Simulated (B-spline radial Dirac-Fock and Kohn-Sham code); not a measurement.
These are calculated numbers from a radial finite-basis atomic code; the model is Dirac-Fock (average of configuration) total-energy differences with a finite nucleus, the Breit interaction including its frequency dependence, and self-energy and vacuum-polarisation corrections. Free atoms and ions in their tabulated ground configurations, energies from the vacuum level.

Question: Order these levels by binding energy, lowest first.
A. Th²⁺ 4f5/2
B. Pt 4s
C. Fm⁵⁺ 5p1/2
D. Ds 5p1/2
E. Pu³⁺ 5s
F. Gd⁵⁺ 4s

Answer: A (361.9 eV), E (390.2 eV), C (450.7 eV), F (468.0 eV), D (622.6 eV), B (739.2 eV).
